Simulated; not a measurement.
Pb8+, 74 electrons, occupied as [Xe] 4f13 5d7 (not the ground configuration).

Calculated with a radial shooting solver on a logarithmic mesh with Libxc functionals: scalar-relativistic Kohn-Sham, BLYP, spin-polarised, spherical densities, finite nucleus; open shells are filled with parallel spins first (spin-orbit coupling, left out, can overturn this in heavy ions); Fermi nuclear charge, rms radius 5.5012 fm.

Energy parts (Ry):
part                        energy
total                  -41709.8969
kinetic                 47117.2876
electron-nucleus      -103376.5440
Hartree                 15313.7728
exchange-correlation     -764.4134

Orbitals (lengths in bohr, moments of r in powers of bohr; r(max) is where P^2 peaks):
orbital,occ.,eigenvalue (Ry),r(max),<r^2>
1s up,1,-6484.184,0.009847,0.0003575
1s down,1,-6484.184,0.009847,0.0003575
2s up,1,-1168.421,0.05717,0.005422
2s down,1,-1168.388,0.05717,0.005422
2p up,3,-1004.169,0.04761,0.004618
2p down,3,-1004.142,0.04761,0.004617
3s up,1,-288.4639,0.1612,0.03487
3s down,1,-288.3877,0.1612,0.03486
3p up,3,-241.3424,0.1613,0.03612
3p down,3,-241.2634,0.1613,0.03610
3d up,5,-193.1500,0.1314,0.02992
3d down,5,-193.0773,0.1314,0.02991
4s up,1,-73.12329,0.3618,0.1657
4s down,1,-72.98939,0.3619,0.1657
4p up,3,-57.60960,0.3816,0.1894
4p down,3,-57.48253,0.3816,0.1894
4d up,5,-39.64365,0.3870,0.2112
4d down,5,-39.51516,0.3871,0.2112
4f up,7,-19.83636,0.3467,0.2353
5s up,1,-19.78511,0.7787,0.7732
4f down,6,-19.69728,0.3469,0.2350
5s down,1,-19.58672,0.7773,0.7708
5p up,3,-15.27082,0.8626,0.9764
5p down,3,-15.05488,0.8610,0.9754
5d up,5,-9.99374,1.005,1.421
5d down,2,-9.77584,1.004,1.434

The highest occupied level is 5d down at -133.01 eV. Spin moment in Bohr magnetons: 4. Summed over all electrons, <r^2> = 24.64 bohr^2, which gives a Langevin (diamagnetic) susceptibility term of -19.5 x 10^-6 cm^3/mol. The spin density at the nucleus is -24.88 e/bohr^3 (1s -0.48, 2s -5.70, 3s -12.44, 4s 10.97, 5s -17.24). The electron density at the nucleus is 2.957e+06 e/bohr^3 (large components only).

Time and hardware: the calculation behind this took 0.43 s on one thread (processor not recorded).
